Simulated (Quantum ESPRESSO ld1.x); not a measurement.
Values are calculated unless marked as measured or tabulated.
Species: the curium ion Cm+. Configuration: [Rn] 5f7 7s2 (the NIST ground configuration). Level of theory: non-relativistic Kohn-Sham, PBE, spin-unpolarised, spherical densities, point nucleus; relativity is left out, which matters for an element this heavy (ld1.x of Quantum ESPRESSO 7.5).

Normalised radial functions P(r) = r R(r), r in bohr:

| r | 5d |
|---|---|
| 0.001365 | 0.0000 |
| 0.00188 | 0.0001 |
| 0.002589 | 0.0002 |
| 0.003566 | 0.0006 |
| 0.004911 | 0.0014 |
| 0.006763 | 0.0034 |
| 0.009313 | 0.0083 |
| 0.01283 | 0.0193 |
| 0.01766 | 0.0432 |
| 0.02432 | 0.0915 |
| 0.0335 | 0.1787 |
| 0.04613 | 0.3119 |
| 0.06352 | 0.4611 |
| 0.08818 | 0.5208 |
| 0.1214 | 0.3201 |
| 0.1672 | -0.1881 |
| 0.2303 | -0.6846 |
| 0.3172 | -0.5855 |
| 0.4368 | 0.2581 |
| 0.6015 | 1.1355 |
| 0.8283 | 1.2544 |
| 1.141 | 0.7438 |
| 1.571 | 0.2551 |
| 2.163 | 0.0475 |
| 2.979 | 0.0041 |
| 4.103 | 0.0001 |
| 5.65 | 0.0000 |
| 7.781 | 0.0000 |
| 10.72 | 0.0000 |

5d: eigenvalue -134.96 eV, 2 radial nodes at r = 0.151, 0.403 bohr, <r> = 0.805 bohr, 90 % of the charge inside 1.17 bohr.

Timing: the run behind this took 0.72 s on one thread (processor not recorded).
